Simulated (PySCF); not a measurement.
Ionising HgAt

UHF-MP2; PySCF, scalar-relativistic core potentials, basis sets Hg def2-SVP with ECP60, At def2-SVP with ECP60. Neutral (UHF): doublet (σ ↑), Re = 3.068 Å, ωe = 50.1 cm⁻¹, De = 0.16 eV.

HgAt⁺ (RHF): singlet (closed shell), Re = 2.697 Å, ωe = 155 cm⁻¹. The energies at the minima are -414.37019 hartree for HgAt and -414.05825 for HgAt⁺.

Question: Work out the adiabatic ionisation energy, without and with harmonic zero-point energies (1 hartree = 27.2114 eV, 1 eV = 8065.5 cm⁻¹), and the change of the bond length.

Answer: At MP2: 0.31194 hartree = 8.488 eV between the minima; the zero-point term (155.0 − 50.1)/2 cm⁻¹ = +0.007 eV makes it 8.495 eV. Re changes by -37.1 pm against the neutral. The electron leaves a σ orbital, and the shorter bond of the ion fits an antibonding orbital, or a change in how ionic the bond is.

Correlated steps freeze 4 core orbitals. Weak bonds: HgAt. Basis-set superposition, not corrected here, can be much of De in a small basis, most of all at correlated wavefunction levels. Spin–orbit coupling is left out, which matters for elements this heavy, above all for dissociation energies. States were picked by a PBE0 search and need not be the measured ground states.

Neutral and ion stand on different kinds of reference determinant, which adds to the error of the difference.
